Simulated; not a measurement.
Consider the formal exchange of groups at a C–C bond: `C=C(C)[SiH2][SiH3]` + BH₃ → `BC(=C)[SiH2][SiH3]` + CH₄.

Isolated molecules relaxed with PBE0-D4/def2-TZVP; ΔE leaves out vibrations. CCSD(T)/CBS adds triple-zeta CCSD(T) − MP2 to the extrapolated MP2 energy (def2 sets, frozen cores). This one scheme is used for every species. DFT in def2-TZVPP. Each species was taken in one conformer, which may not be the lowest.

`C=C(C)[SiH2][SiH3]`:

```xyz
15

C     1.067   -1.799    0.613
C     0.631   -0.540    0.619
C     1.559    0.621    0.812
Si   -1.189   -0.191    0.353
Si   -1.527    0.955   -1.664
H     2.121   -2.035    0.748
H     0.397   -2.642    0.477
H     2.591    0.290    0.950
H     1.269    1.215    1.685
H     1.530    1.300   -0.047
H    -1.714    0.660    1.460
H    -1.944   -1.474    0.335
H    -1.089    0.120   -2.815
H    -0.739    2.219   -1.680
H    -2.963    1.300   -1.847
```

BH₃:

Cartesian coordinates in Å:
```
B 0.000 0.000 0.000
H -0.466 0.040 1.098
H 1.184 0.028 -0.147
H -0.718 -0.068 -0.951
```

`BC(=C)[SiH2][SiH3]`:

Z-matrix (Å, degrees):
```
Si
Si 1 2.342
C 1 1.872 2 110.1
H 1 1.492 2 109.5 3 121.2
H 1 1.490 2 108.8 3 -120.5
H 2 1.488 1 110.3 3 55.8
H 2 1.488 1 111.0 3 176.3
H 2 1.489 1 110.0 3 -63.6
C 3 1.345 1 121.0 2 111.7
B 3 1.542 1 121.2 2 -66.3
H 9 1.089 3 120.9 1 -178.9
H 9 1.089 3 123.2 1 0.9
H 10 1.199 3 119.1 1 -177.8
H 10 1.198 3 121.8 1 2.4
```

CH₄:

Z-matrix (Å, degrees):
```
C
H 1 1.090
H 1 1.090 2 109.5
H 1 1.090 2 109.5 3 -120.0
H 1 1.090 2 109.5 3 120.0
```

```csv
species,r2SCAN-D4 energy (Eh)
`C=C(C)[SiH2][SiH3]`,-699.22557
BH₃,-26.58650
`BC(=C)[SiH2][SiH3]`,-685.33917
CH₄,-40.50108
```

Problem. Work out ΔE.

Solution. ΔE = (-685.33917) + (-40.50108) − (-699.22557) − (-26.58650) = -0.02818 Eh = -0.77 eV. CCSD(T)/CBS gives -0.71 eV.

Largest T1 diagnostic among the species: 0.013.

Wall times of runs on species here (4 to 15 atoms): PBE0-D4/def2-TZVPP single point (4 runs), 0.25 to 5.5 s each; PBE0-D4/def2-TZVP vibrational analysis (3 runs), 1.7 s to 4.9 min each; r2SCAN-D4/def2-TZVPP single point (4 runs), 0.6 to 8 s each; PBE0-D4/def2-TZVP relaxation (4 runs), 0.85 to 82 s each; CCSD(T)/def2-TZVPP single point (4 runs), 0.55 s to 18 min each. They ran on 2 to 4 threads of Arm Neoverse V1 or Arm Neoverse V2 (where recorded). Some hosts were shared with other jobs. The program was a development build.
